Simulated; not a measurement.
The numbers below are computed, except where a source is named.
Correlation energies from several functionals, in hartree. Species: Ac2+ [Rn] 7s1; No2+ [Rn] 5f14; Rb [Kr] 5s1. Code: a radial shooting solver on a logarithmic mesh with Libxc functionals. Model: non-relativistic Kohn-Sham, PBE, spin-polarised, spherical densities, point nucleus. Every spin shell is full or empty, so the densities are truly spherical. Functionals are evaluated on that one density, not self-consistently.

\begin{tabular}{lrrr}
functional & Ac2+ & No2+ & Rb \\ \hline
PW92 & -9.2125 & -10.912 & -3.3448 \\
VWN5 & -9.2489 & -10.955 & -3.3598 \\
PZ & -9.2236 & -10.926 & -3.3428 \\
Wigner & -4.6895 & -5.4573 & -1.9277 \\
P86 & -6.1158 & -7.3593 & -2.0494 \\
PW91 & -5.8345 & -7.0393 & -1.9509 \\
TPSS & -5.4339 & -6.5795 & -1.8008 \\
r2SCAN & -5.4966 & -6.6479 & -1.8132 \\
\end{tabular}

Timing: 3 timed runs behind this took 0.3 to 0.49 s of wall time each, on one thread (processor not recorded).
